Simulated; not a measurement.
Values are calculated unless marked as measured or tabulated.
Question: Coulomb parameter of the 4f shell of the erbium ion Er2+ in the model configuration [Xe] 4f11 6s1, as a second difference U = [E(n + 0.5) + E(n - 0.5) - 2 E(n)] / (0.5)^2 with all orbitals relaxed. "Bare": the charge of the atom changes with n. "Screened": the 6s shell takes up the change at fixed total charge, which measures U(4f,4f) + U(6s,6s) - 2 U(4f,6s). Level of theory: scalar-relativistic Kohn-Sham, PBEsol, spin-unpolarised, spherical densities, finite nucleus; Fermi nuclear charge, rms radius 5.2516 fm (a radial shooting solver on a logarithmic mesh with Libxc functionals). Estimate both.

Answer: U(bare) = 18.364 eV, U(screened by 6s) = 7.591 eV, against the Slater integral F0(4f,4f) = 33.069 eV with frozen orbitals.

Run times: 5 timed runs behind this needed 0.15 to 0.16 s of wall time each (median 0.16 s), on one thread (processor not recorded).
